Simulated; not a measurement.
Results of a calculation; reference values are marked as such.
Question: Coulomb parameter of the 4f shell of the holmium ion Ho2+ in the model configuration [Xe] 4f9.5 5d1.5, as a second difference U = [E(n + 1) + E(n - 1) - 2 E(n)] / (1)^2 with all orbitals relaxed. "Bare": the charge of the atom changes with n. "Screened": the 5d shell takes up the change at fixed total charge, which measures U(4f,4f) + U(5d,5d) - 2 U(4f,5d). Code: a radial shooting solver on a logarithmic mesh with Libxc functionals. Model: scalar-relativistic Kohn-Sham, SCAN, spin-unpolarised, spherical densities, finite nucleus; meta-GGA in the generalised Kohn-Sham scheme; Fermi nuclear charge, rms radius 5.2022 fm. Estimate both.

Answer: U(bare) = 17.868 eV, U(screened by 5d) = 5.469 eV, against the Slater integral F0(4f,4f) = 32.847 eV with frozen orbitals.

Run times: 5 timed runs behind this took 0.13 to 0.14 s of wall time each (median 0.13 s), on one thread (processor not recorded).
